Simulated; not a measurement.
Am2+, 93 electrons, occupied as [Xe] 4f14 5d10 5f7 6p6 7p2 (not the ground configuration). Method: scalar-relativistic Kohn-Sham, r2SCAN, spin-polarised, spherical densities, finite nucleus; open shells are filled with parallel spins first (spin-orbit coupling, left out, can overturn this in heavy ions); meta-GGA in the generalised Kohn-Sham scheme; Fermi nuclear charge, rms radius 5.9048 fm; computed with a radial shooting solver on a logarithmic mesh with Libxc functionals. Some entries of the table are withheld. Estimate them.

orbital  occ.  eigenvalue (Ry)  <1/r> (bohr^-1)
1s up       1        -9228.942            130.0
1s down     1        -9228.940            130.0
2s down     1        -1751.457            30.69
2s up       1        -1751.456            30.69
2p up       3        -1439.320            25.17
2p down     3        -1439.319            25.17
3s up       1        -449.3834            11.29
3s down     1        -449.2974            11.29
3p up       3        -363.1075            9.747
3p down     3        -363.0173            9.748
3d up       5        -291.5325            8.997
3d down     5        -291.4642            8.999
4s up       1        -118.6998            4.932
4s down     1        -118.6588            4.930
4p up       3        -90.44945            4.311
4p down     3        -90.42298            4.309
4d up       5        -63.09765            3.891
4d down     5        -63.06479            3.890
4f up       7        -34.63952            3.547
4f down     7        -34.56842            3.547
5s up       1        -28.34195            2.229
5s down     1        -28.09832            2.243
5p up       3        -19.55963            1.918
5p down     3        -19.21587            1.933
5d up       5              (1)              (2)
5d down     5              (3)              (4)
6p up       3         -3.60095           0.7914
6p down     3         -3.33538           0.7614
5f up       7         -2.24404              (5)
5f down     0         -1.79895              (6)
7p up       2         -1.03519           0.3163

Answer. 
(1) 5d up eigenvalue (Ry): -10.50214
(2) 5d up <1/r> (bohr^-1): 1.604
(3) 5d down eigenvalue (Ry): -10.06832
(4) 5d down <1/r> (bohr^-1): 1.618
(5) 5f up <1/r> (bohr^-1): 1.090
(6) 5f down <1/r> (bohr^-1): 1.069

Run time: the calculation behind this took 0.3 s of wall time on one thread (processor not recorded).
